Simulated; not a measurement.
Xe IV, configuration [Kr] 4d10 5s2 5p3. Calculated with a radial shooting solver on a logarithmic mesh with Libxc functionals: scalar-relativistic Kohn-Sham, exchange-only PBE, spin-polarised, spherical densities, point nucleus; open shells are filled with parallel spins first (spin-orbit coupling, left out, can overturn this in heavy ions).

Local quantities along the radius. ELF = 1/(1 + alpha^2) is the electron localisation function; alpha = (tau - tau_W)/tau_unif compares the Pauli kinetic energy density with that of the uniform gas (summed over spins); s = |grad rho|/(2 (3 pi^2)^(1/3) rho^(4/3)) is the reduced gradient; 4 pi r^2 rho is in e/bohr. tau is taken from the large components.

r (bohr)     ELF    alpha       s  4 pi r^2 rho
0.0009302  0.999  0.02358  0.8250         1.853
0.001231   0.999  0.02355  0.7192         3.000
0.001628   0.999  0.02410  0.6415         4.807
0.002172   0.999  0.02544  0.5848         7.694
0.002874   0.999  0.02782  0.5482         11.93
0.003802   0.999  0.03177  0.5271         18.04
0.005031   0.999  0.03829  0.5201         26.42
0.006657   0.998  0.04938  0.5271         37.09
0.008808   0.995  0.06931  0.5490         49.23
0.01175    0.988   0.1097  0.5890         61.12
0.01554    0.963   0.1949  0.6450         68.84
0.02057    0.866   0.3930  0.7066         69.96
0.02721    0.592   0.8304  0.7211         65.22
0.036      0.340    1.393  0.5805         61.31
0.04764    0.380    1.277  0.3459         67.20
0.06354    0.639   0.7519  0.2884         83.02
0.08407    0.752   0.5750  0.3928         91.32
0.1112     0.587   0.8384  0.5110         79.77
0.1472     0.328    1.432  0.4007         65.63
0.1947     0.510   0.9803  0.2157         71.60
0.2577     0.754   0.5713  0.3515         75.49
0.3436     0.606   0.8071  0.6406         49.20
0.4547     0.192    2.051  0.5039         26.54
0.6016     0.590   0.8331  0.1946         28.66
0.796      0.761   0.5607  0.4494         26.76
1.053      0.501   0.9980  0.7479         14.28
1.405      0.307    1.503  0.7417         6.520
1.859      0.676   0.6923  0.7607         3.951
2.459      0.794   0.5097   1.374         1.778
3.254      0.489    1.021   3.038        0.3975
4.305      0.054    4.197   8.677       0.03643
5.697      0.001    37.85   36.07      0.001022

On this mesh the ELF has minima near r = 0.042, 0.15, 0.45, 1.4 bohr, which separate the shells, and maxima near 0.084 (0.75), 0.26 (0.75), 0.80 (0.76), 2.5 (0.79).

The calculation behind this took 0.22 s (wall time) on one thread (processor not recorded).
